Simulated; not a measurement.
Values are calculated unless marked as measured or tabulated.
Kinetic energies: the exact non-interacting value of the Kohn-Sham orbitals and orbital-free approximations, in hartree. Species: Bi3+ [Hg]; Ne3+ [He] 2s2 2p3; Bi [Hg] 6p3. Code: a radial shooting solver on a logarithmic mesh with Libxc functionals. Model: non-relativistic Kohn-Sham, PBE, spin-polarised, spherical densities, point nucleus. Every spin shell is full or empty, so the densities are truly spherical. Functionals are evaluated on that one density, not self-consistently.

exact: Bi3+ 20093.0; Ne3+ 124.031; Bi 20094.7
Thomas-Fermi: Bi3+ 19178; Ne3+ 113.32; Bi 19180
von Weizsacker: Bi3+ 7026.4; Ne3+ 93.758; Bi 7025.5
TF + vW: Bi3+ 26204; Ne3+ 207.08; Bi 26205
TF + vW/9: Bi3+ 19959; Ne3+ 123.74; Bi 19960
LC94: Bi3+ 20099; Ne3+ 124.18; Bi 20101
Thakkar: Bi3+ 19936; Ne3+ 124.17; Bi 19938
Pearson: Bi3+ 19929; Ne3+ 120.59; Bi 19930
PG1: Bi3+ 22552; Ne3+ 167.17; Bi 22553
Ernzerhof: Bi3+ 20000; Ne3+ 125.39; Bi 20002

Time and hardware: 3 timed runs behind this took 0.08 to 0.31 s of wall time each, on one thread (processor not recorded).
